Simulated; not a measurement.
Question: The mean radii <r> (bohr) of the occupied orbitals of an atom or ion are listed with their occupations. Method: Dirac Kohn-Sham, LDA (Slater exchange, Perdew-Wang correlation), spin-unpolarised, spherical densities, point nucleus; computed with a radial shooting solver on a logarithmic mesh with Libxc functionals.

| orbital | occ. | <r> |
|---|---|---|
| 1s1/2 | 2 | 0.01120 |
| 2s1/2 | 2 | 0.04611 |
| 2p1/2 | 2 | 0.03661 |
| 2p3/2 | 4 | 0.04865 |
| 3s1/2 | 2 | 0.1212 |
| 3p1/2 | 2 | 0.1130 |
| 3p3/2 | 4 | 0.1345 |
| 3d3/2 | 4 | 0.1151 |
| 3d5/2 | 6 | 0.1211 |
| 4s1/2 | 2 | 0.2608 |
| 4p1/2 | 2 | 0.2575 |
| 4p3/2 | 4 | 0.2979 |
| 4d3/2 | 4 | 0.2905 |
| 4d5/2 | 6 | 0.3018 |
| 4f5/2 | 6 | 0.2827 |
| 4f7/2 | 8 | 0.2880 |
| 5s1/2 | 2 | 0.5244 |
| 5p1/2 | 2 | 0.5381 |
| 5p3/2 | 4 | 0.6216 |
| 5d3/2 | 4 | 0.6714 |
| 5d5/2 | 6 | 0.6988 |
| 6s1/2 | 2 | 1.123 |
| 6p1/2 | 2 | 1.223 |
| 6p3/2 | 4 | 1.448 |
| 5f5/2 | 6 | 0.8973 |
| 5f7/2 | 7 | 0.9208 |

Name the element and its charge. Open shells, if any, fill j = l - 1/2 first.

Answer: Z = 104, rutherfordium, charge +5: Rf5+ in [Rn] 5f13. The 1s radius gives Z: for a bare nucleus <r> = (2 gamma + 1)/(2Z) with gamma = sqrt(1 - (Z/c)^2), 0.01107 bohr for Z = 104, and screening makes it slightly larger (0.01120 here). The occupations add up to 99, and the charge is Z minus that.

Cost: the calculation behind this took 0.22 s of wall time on one thread (processor not recorded).
